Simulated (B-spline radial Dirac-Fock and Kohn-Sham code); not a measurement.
## Lr⁶⁺: N4-O23O23 lines in intermediate coupling

System: Lr⁶⁺ in the configuration [Rn] 5f11.

Level of theory: ΔSCF Dirac-Fock with Breit, self-energy and vacuum polarisation, finite nucleus, configuration average; an atomic code on a B-spline grid. The two-hole levels come from diagonalising the Coulomb interaction among the jj configurations; intensities are independent-particle Coulomb rates. Kinetic energies are from the vacuum level. Correlation and solid-state effects are left out. Open outer shells are spectators and are not coupled to the holes.

| kinetic energy (eV) | J | leading jj holes (weight) | leading LS term (weight) |
| --- | --- | --- | --- |
| 211.5 | 0 | O2O2 (1.00) | ³P0 (0.64) |
| 331.2 | 2 | O2O3 (1.00) | ¹D2 (0.68) |
| 334.5 | 1 | O2O3 (1.00) | ³P1 (1.00) |
| 444.9 | 0 | O3O3 (1.00) | ¹S0 (0.64) |
| 451.4 | 2 | O3O3 (1.00) | ³P2 (0.68) |

The intensity is shared as follows: 331.2 eV 55.9 %, 211.5 eV 25.8 %, 451.4 eV 14.4 %, 334.5 eV 2.3 %, 444.9 eV 1.6 %.

The strongest line, by its leading LS label ¹D2, lies at 331.2 eV. The mean weight of the leading component is 1.00 in jj and 0.73 in LS coupling, so jj labels describe these levels better.

Run: 80 s of CPU time on 1 thread of Intel(R) Xeon(R) Platinum 8259CL CPU @ 2.50GHz (shared host), peak memory 0.63 GiB.

Values without a named source are computed, but for edge energies of neutral atoms, which are taken from tables.
